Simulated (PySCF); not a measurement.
# PSI: from structure and modes to constants

All numbers come from PySCF, PBE0, basis P def2-TZVP, S def2-TZVP, I def2-TZVP with ECP28 (scalar-relativistic core potentials, no spin–orbit coupling, density fitting).

The singlet minimum has Cs symmetry. Masses (u): P 30.97376, S 31.97207, I 126.90447.

```xyz
3
charge 0 multiplicity 1, angstrom
P    -1.1057    0.0000   -1.1103
S    -2.6603    0.0000   -0.0231
I     0.9405    0.0000    0.2766
```

Harmonic wavenumbers (cm⁻¹): 159.0 (a', ×1), 332.5 (a', ×1), 743.4 (a', ×1).

(1) What is the harmonic zero-point energy?

(2) Give the standard entropy (298.15 K, 1 bar) by its translational, rotational, vibrational and spin parts, and Cp.

Answers

(1) Half the sum of all 3 wavenumbers, 1235/2 = 617 cm⁻¹, which is 7.4 kJ/mol (1 cm⁻¹ = 0.0119627 kJ/mol).

(2) Sackur–Tetrode with M = 189.85 u gives 174.3; rotation with symmetry number 1 gives 113.0; vibration 17.0; spin R ln 1 = 0.0. The total is 304.3 J/(mol K), and Cp = 4 R + 17.8 = 51.0 J/(mol K).

This need not be the most stable arrangement of these atoms.

Cost: the PySCF run behind this (3 atoms in its input) took 30 s of wall time on 4 threads (processor not recorded).
